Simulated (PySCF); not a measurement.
Dipole polarisabilities along the 6p block

Calculated with PySCF 2.14 for the ground configurations, without spin-orbit coupling: coupled response for Hartree-Fock and DFT, finite fields for MP2 and CCSD(T), with Tl 5s2 5p6 5d10; Pb 5s2 5p6 5d10; Bi 5s2 5p6 5d10; Po 5s2 5p6 5d10; At 5s2 5p6 5d10; Rn 5s2 5p6 5d10 frozen. Mean α in bohr³, C₆ of like pairs in atomic units.

| species | α UHF | α PBE | α PBE0 | α MP2 | α CCSD(T) | α recommended (Schwerdtfeger and Nagle) | C₆ UHF | C₆ PBE | C₆ PBE0 |
| --- | --- | --- | --- | --- | --- | --- | --- | --- | --- |
| Tl [Xe] 4f14 5d10 6s2 6p1 (aug-cc-pVTZ-PP with one added diffuse shell each of d, f type with ECP60MDF, ECP) | 77.33 | 86.18 | 79.14 | 76.72 | 76.03 | 50 ± 2 | 834.0 | 884.7 | 819.2 |
| Pb [Xe] 4f14 5d10 6s2 6p2 (aug-cc-pVTZ-PP with one added diffuse shell each of d, f type with ECP60MDF, ECP) | 62.93 | 70.01 | 65.49 | 63.06 | 63.27 | 47 ± 3 | 735.4 | 808.5 | 754.4 |
| Bi [Xe] 4f14 5d10 6s2 6p3 (aug-cc-pVTZ-PP with one added diffuse shell each of d, f type with ECP60MDF, ECP) | 50.14 | 55.63 | 52.56 | 50.49 | 50.77 | 48 ± 4 | 598.1 | 665.6 | 625.3 |
| Po [Xe] 4f14 5d10 6s2 6p4 (aug-cc-pVTZ-PP with one added diffuse shell each of d, f type with ECP60MDF, ECP) | 44.78 | 49.32 | n/a | 45.97 | 46.22 | 44 ± 4 | 539.7 | 601.5 | n/a |
| At [Xe] 4f14 5d10 6s2 6p5 (aug-cc-pVTZ-PP with one added diffuse shell each of d, f type with ECP60MDF, ECP) | 38.30 | 41.96 | 40.10 | 39.57 | 39.79 | 42 ± 4 | 462.4 | 514.1 | 488.1 |
| Rn [Rn] (aug-cc-pVTZ-PP with one added diffuse shell each of d, f type with ECP60MDF, ECP) | 32.79 | 35.73 | 34.29 | 33.99 | 34.20 | 35 ± 2 | 393.6 | 435.8 | 415.4 |

Hartree-Fock lacks correlation. MP2 and CCSD(T) carry the error of the frozen core. All values carry a basis error, and heavy open shells lack spin-orbit coupling.
